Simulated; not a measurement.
Reaction (formal exchange of groups at the Si–F bond): `O[SiH](O)S[SiH](O)F` + `CCC(C)Cl` → `O[SiH](O)S[SiH](O)Cl` + `CCC(C)F`

Computed with an electronic-structure code on PBE0-D4/def2-TZVP structures; ΔE is electronic, products minus reactants. CBS: MP2 limit from def2 TZ/QZ plus the TZ coupled-cluster correction, frozen cores. Functionals use def2-TZVPP. One conformer a species, not always the lowest.

```csv
species,ωB97M-V energy (Eh)
`O[SiH](O)S[SiH](O)F`,-1306.03961
`CCC(C)Cl`,-618.00974
`O[SiH](O)S[SiH](O)Cl`,-1666.34878
`CCC(C)F`,-257.67703
```

(1) Work out ΔE.

Largest T1 diagnostic among the species: 0.012.

Results:

(1) ΔE = (-1666.34878) + (-257.67703) − (-1306.03961) − (-618.00974) = 0.02354 Eh = +61.8 kJ/mol. CCSD(T)/CBS gives +69.4 kJ/mol.

In def2-TZVPP, CCSD(T) changes the Hartree–Fock value by +12.4 kJ/mol (the triples alone add +1.7 kJ/mol) and MP2 changes it by +18.3 kJ/mol.

Wall times of runs on species here: PBE0-D4/def2-TZVP vibrational analysis (2 runs), 3.1 to 3.2 min each. They ran on 4 threads of Arm Neoverse V2 (where recorded). Some shared hosts; development build.
